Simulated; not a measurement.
Reactions of CH7AlSn (`[CH3][SnH2][AlH2]`).

Program: an electronic-structure code. Geometries: PBE0-D4/def2-TZVP. ΔE: electronic, gas phase. CCSD(T)/CBS is the MP2 limit (def2-TZVPP, def2-QZVPP) plus CCSD(T) − MP2 in def2-TZVPP, frozen cores. This one scheme is used for every species. Double bonds are as drawn, so ΔE can hold a change between cis and trans. Functionals use def2-TZVPP. def2 core potentials past Kr. For Sn outer-core shells are correlated without core-valence functions, which leaves a few kJ/mol of doubt a bond. One conformer a species, not always the lowest. Close contacts that the SMILES don't draw, and that count in the energies: Al···F 1.96 Å in `F[CH](F)[AlH2]`.

```json
{"reaction": "`[CH3][SnH2][AlH2]` + `CCl` → `[CH3][SnH2][CH2]Cl` + `[AlH3]`", "CCSD(T)/CBS(def2) (kJ/mol)": "63"}
{"reaction": "`[CH3][SnH2][AlH2]` + H–F → `[F][AlH2]` + `[CH3][SnH3]`", "CCSD(T)/CBS(def2) (kJ/mol)": "?"}
{"reaction": "`[CH3][SnH2][AlH2]` + `CCCC` → `CC[CH](C)[AlH2]` + `[CH3][SnH3]`", "CCSD(T)/CBS(def2) (kJ/mol)": "68"}
{"reaction": "`[CH3][SnH2][AlH2]` + `COB(N)F` → `[CH3][SnH2][B](N)F` + `C[O][AlH2]`", "CCSD(T)/CBS(def2) (kJ/mol)": "30"}
{"reaction": "`[CH3][SnH2][AlH2]` + `C/C(O)=N\\[SiH3]` → `[CH3][SnH]([OH])[AlH2]` + `C/C=N\\[SiH3]`", "CCSD(T)/CBS(def2) (kJ/mol)": "-10"}
{"reaction": "`[CH3][SnH2][AlH2]` + `C=CC(F)F` → `C=[CH][SnH2][CH3]` + `F[CH](F)[AlH2]`", "CCSD(T)/CBS(def2) (kJ/mol)": "?"}
{"reaction": "`[CH3][SnH2][AlH2]` + `NC(O)=S` → `NC(=S)[O][AlH2]` + `[CH3][SnH3]`", "CCSD(T)/CBS(def2) (kJ/mol)": "?"}
{"reaction": "`[CH3][SnH2][AlH2]` + `C[SiH2][SiH](F)Cl` → `C[SiH2][SiH]([AlH2])Cl` + `[CH3][SnH2][F]`", "CCSD(T)/CBS(def2) (kJ/mol)": "107"}
{"reaction": "`[CH3][SnH2][AlH2]` + `CN[SiH2]N` → `N[SiH2]N[CH2][AlH2]` + `[CH3][SnH3]`", "CCSD(T)/CBS(def2) (kJ/mol)": "62"}
{"reaction": "`[CH3][SnH2][AlH2]` + `BBO` → `BB[O][AlH2]` + `[CH3][SnH3]`", "CCSD(T)/CBS(def2) (kJ/mol)": "-96"}
```

(1) Fill in the missing values. (Estimate.)

Largest T1 diagnostic: 0.017, for `NC(=S)[O][AlH2]`.

Answers

(1) The calculation gave: `[CH3][SnH2][AlH2]` + H–F → `[F][AlH2]` + `[CH3][SnH3]`: -145.9 kJ/mol; `[CH3][SnH2][AlH2]` + `C=CC(F)F` → `C=[CH][SnH2][CH3]` + `F[CH](F)[AlH2]`: +70.0 kJ/mol; `[CH3][SnH2][AlH2]` + `NC(O)=S` → `NC(=S)[O][AlH2]` + `[CH3][SnH3]`: -67.3 kJ/mol.

Wall-clock times of runs on species here (2 to 16 atoms): PBE0-D4/def2-TZVPP single point (27 runs), 0.15 to 9.5 s each on 2 to 4 threads; MP2/def2-QZVPP single point (22 runs), 3.5 to 61 s each on 2 to 4 threads, plus one NVIDIA H100 GPU for one of the runs; PBE0-D4/def2-TZVP relaxation (27 runs), 0.76 s to 3.6 min each on 2 to 4 threads, plus one NVIDIA H100 GPU for one of the runs; PBE0-D4/def2-TZVP vibrational analysis (17 runs), 1.2 s to 3.1 min each on 2 to 4 threads. They ran on various AMD EPYC, Arm Neoverse and Intel Xeon processors (where recorded). Some hosts and some GPUs were shared with other jobs. The program was a development build.
